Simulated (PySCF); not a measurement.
## Inner-shell spinors of the heavy atoms in Sn2(F)4

Bonds: Sn1-F2 1.954 Å, Sn1-F3 2.147 Å, Sn1-F6 2.148 Å, F3-Sn4 2.148 Å, Sn4-F5 1.954 Å, Sn4-F6 2.147 Å.

Method: core levels at PBE0/pcJ-1 (dyall-v2z on Sn), gas phase, Gaussian nuclear model, structure from PBE0-D3(BJ)/def2-SVP; PySCF 2.14 with density-fitted X2C routines.

Spinor energies are not binding energies: they lack relaxation and carry the functional's self-interaction error, while the splittings of deep shells compare well with spectra.

Q: List the spinor energies −ε of Sn1 between 25 eV and 9 keV with their spin–orbit splittings (2c X2C, spin–orbit coupling included (SNSO)).

A: 
```json
{"shell": "2s", "−ε (eV)": "4410.7", "splitting (eV)": ""}
{"shell": "2p1/2", "−ε (eV)": "4116.7", "splitting (eV)": "230.22"}
{"shell": "2p3/2", "−ε (eV)": "3886.5", "splitting (eV)": ""}
{"shell": "3s", "−ε (eV)": "862.2", "splitting (eV)": ""}
{"shell": "3p1/2", "−ε (eV)": "742.6", "splitting (eV)": "42.51"}
{"shell": "3p3/2", "−ε (eV)": "700.1", "splitting (eV)": ""}
{"shell": "3d3/2", "−ε (eV)": "489.4", "splitting (eV)": "8.64"}
{"shell": "3d5/2", "−ε (eV)": "480.7", "splitting (eV)": ""}
{"shell": "4s", "−ε (eV)": "141.49", "splitting (eV)": ""}
{"shell": "4p1/2", "−ε (eV)": "101.19", "splitting (eV)": "7.67"}
{"shell": "4p3/2", "−ε (eV)": "93.52", "splitting (eV)": ""}
{"shell": "4d3/2", "−ε (eV)": "30.16", "splitting (eV)": "1.07"}
{"shell": "4d5/2", "−ε (eV)": "29.09", "splitting (eV)": ""}
```

Q: What binding energies does ΔSCF with one localised hole give?

A: 
```tsv
atom	line	binding energy (eV)	−ε less binding energy (eV)	partner line (eV)
Sn1	3d5/2	492.15	-11.44	3d3/2 500.79
```

−ε falls short of the binding energy where the functional's self-interaction lifts the orbital by more than relaxation lowers the ion. The partner line adds the orbital splitting. Absolute values are off by a few eV, shifts between compounds are better.

Timing: a run of the PySCF calculation behind this (6 atoms in its input) took 7.5 min of wall time on one thread of Arm Neoverse V1, with a peak memory of 1.7 GiB. The host was shared with other jobs.
